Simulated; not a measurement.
Values are calculated unless marked as measured or tabulated.
Am56+, configuration [Kr] 4d3. Level of theory: scalar-relativistic Kohn-Sham, PBE, spin-unpolarised, spherical densities, point nucleus (a radial shooting solver on a logarithmic mesh with Libxc functionals).

Unscreened Slater integrals over Kohn-Sham orbitals (eV).

integral,value
"F0(4d,4d)",83.453
"F2(4d,4d)",42.353
"F4(4d,4d)",28.908
"F0(4d,4p)",82.948
"F2(4d,4p)",42.238
"G1(4d,4p)",52.216
"G3(4d,4p)",33.576
"F0(4d,4s)",85.061
"G2(4d,4s)",42.252
"F0(4d,3d)",106.45
"F2(4d,3d)",32.465
"F4(4d,3d)",16.505
"G0(4d,3d)",10.182
"G2(4d,3d)",13.219
"G4(4d,3d)",10.490
"F0(4p,4p)",82.730
"F2(4p,4p)",42.835
"F0(4p,4s)",84.751
"G1(4p,4s)",56.504
"F0(4p,3d)",104.60
"F2(4p,3d)",30.661
"G1(4p,3d)",9.8667
"G3(4p,3d)",10.059
"F0(4s,4s)",87.041
"F0(4s,3d)",108.53
"G2(4s,3d)",10.782
"F0(3d,3d)",188.95
"F2(3d,3d)",96.894
"F4(3d,3d)",62.491

Derived for the open shells (J is the average intra-shell exchange parameter used in DFT+U). 4d: Racah B = F2/49 - 5 F4/441 = 0.5366 eV, C = 35 F4/441 = 2.294 eV, C/B = 4.28, F4/F2 = 0.683, J = (F2 + F4)/14 = 5.090 eV.

Cost: the run behind this took 0.19 s of wall time on one thread (processor not recorded).
